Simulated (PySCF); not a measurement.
# EPR parameters of C6H13O

C6H13O (doublet state).
Numbering: `[CH3:1][CH2:2][C@H:3]([CH3:4])[CH:5][O:6][CH3:7]` (hydrogens: H8, H9, H10 on C1; H11, H12 on C2; H13 on C3; H14, H15, H16 on C4; H17 on C5; H18, H19, H20 on C7)

Geometry (GFN2-xTB, Å), atoms numbered from 1 in this order:
```
atom  x, y, z in Å
C1     1.8935    1.4300   -0.4056
C2     1.7362   -0.0787   -0.2691
C3     0.4449   -0.4570    0.4738
C4     0.4099   -1.9787    0.7137
C5    -0.7490   -0.0017   -0.2806
O6    -1.7971    0.4929    0.4546
C7    -2.9449    0.8303   -0.2733
H8     2.7986    1.6744   -0.9575
H9     1.9492    1.8989    0.5744
H10    1.0389    1.8455   -0.9348
H11    1.7189   -0.5348   -1.2614
H12    2.5910   -0.4886    0.2724
H13    0.4285    0.0462    1.4453
H14   -0.4945   -2.2542    1.2500
H15    1.2715   -2.2894    1.3006
H16    0.4275   -2.5096   -0.2356
H17   -0.9651   -0.3868   -1.2663
H18   -3.6913    1.1567    0.4493
H19   -3.3298   -0.0298   -0.8339
H20   -2.7421    1.6451   -0.9786
```

The hyperfine couplings belong to this conformer and change with its torsions.

Computed with PySCF 2.14.0, UKS B3LYP, pcH-1 on C H O, non-relativistic, mean-field spin-orbit, GIAO. The structure is a single GFN2-xTB conformer in the gas phase; no vibrational or solvent corrections. Couplings are sensitive to structure, and on GFN2-xTB geometries they can be far from those on DFT ones. No stability test was run, so a lower SCF solution isn't excluded.

```json
{
  "g1, g2, g3": "2.00207, 2.00327, 2.00409",
  "g_iso": "2.00314",
  "Form of g": "rhombic: the two nearest values differ by 40 % of g3 − g1",
  "⟨S²⟩": "0.7535 (exact 0.7500)",
  "α and β electrons": "29, 28",
  "Basis functions": "305"
}
```

Isotropic coupling and dipolar principal values T1 to T3, in MHz; ρ(0) is the spin density at the nucleus:

```tsv
atom	isotope	a_iso	T1	T2	T3	Mulliken spin population	ρ(0) (bohr⁻³)
C1	13C	7.3	-1.8	-0.6	2.3	0.01	0.0065
C2	13C	28.1	-2.6	-2.0	4.6	0.02	0.0250
C3	13C	-22.7	-1.9	-1.0	2.9	-0.07	-0.0202
C4	13C	64.9	-4.3	-4.2	8.5	0.04	0.0577
C5	13C	129.7	-75.9	-74.5	150.4	0.90	0.1154
O6	17O	-21.5	-64.0	30.6	33.4	0.11	0.0354
C7	13C	-3.9	-1.5	-1.0	2.5	-0.02	-0.0034
H8	1H	-0.6	-1.7	-1.2	2.9	0.00	-0.0001
H9	1H	0.4	-2.0	-1.7	3.7	0.00	0.0001
H10	1H	0.9	-6.4	-3.5	9.9	0.00	0.0002
H11	1H	-1.8	-3.3	-2.8	6.1	0.00	-0.0004
H12	1H	0.6	-2.4	-1.4	3.8	0.00	0.0001
H13	1H	6.3	-5.2	-4.1	9.3	0.00	0.0014
H14	1H	-2.6	-4.6	-1.9	6.5	0.00	-0.0006
H15	1H	19.0	-2.9	-1.4	4.3	0.01	0.0043
H16	1H	-1.7	-4.4	-2.1	6.5	0.00	-0.0004
H17	1H	-41.7	-35.2	-0.4	35.5	-0.04	-0.0093
H18	1H	-2.2	-3.3	-2.6	5.9	0.00	-0.0005
H19	1H	10.8	-3.5	-3.3	6.8	0.01	0.0024
H20	1H	12.5	-4.2	-3.4	7.6	0.02	0.0028
```

The Mulliken spin populations are largest on C5 (+0.90), O6 (+0.11) and C3 (-0.07). No atom but C5 exceeds +0.15. The positive populations add up to 1.13 and the negative ones to -0.13, together 2S = 1. The angles at C5 add up to 355.6°, so it is nearly planar; its axial dipolar tensor and the negative coupling of its proton fit spin in a p orbital normal to that plane.

Axes: g3 points within 12° of the O6–C7 bond.

Under fast tumbling the dipolar parts average out, and these isotropic splittings remain: 1 × 1H (H17, I = 1/2, 2 lines) with 1.49 mT, 3 × 1H (H18/H19/H20, I = 1/2, 4 lines) with 0.25 mT, 1 × 1H (H13, I = 1/2, 2 lines) with 0.22 mT, 3 × 1H (H14/H15/H16, I = 1/2, 4 lines) with 0.18 mT and 1 × 1H (H11, I = 1/2, 2 lines) with 0.06 mT.

Means are taken over nuclei equivalent by connectivity, which assumes that they swap fast. The three 1H nuclei of mean +4.9 MHz run from -2.6 to 19.0 MHz in the frozen geometry. The three 1H nuclei of mean +7.1 MHz run from -2.2 to 12.5 MHz in the frozen geometry.

The 13C coupling of C5 (129.7 MHz) shows only in satellite lines or after enrichment, since that isotope makes up about 1.07 % of natural carbon.

The 17O coupling of O6 (-21.5 MHz) shows only in satellite lines or after enrichment, since that isotope makes up about 0.038 % of natural oxygen.

The PySCF run behind this (20 atoms in its input) took 2.2 min (wall time) on one thread of Arm Neoverse N1, with a peak memory of 0.98 GiB. The host was shared with other jobs.
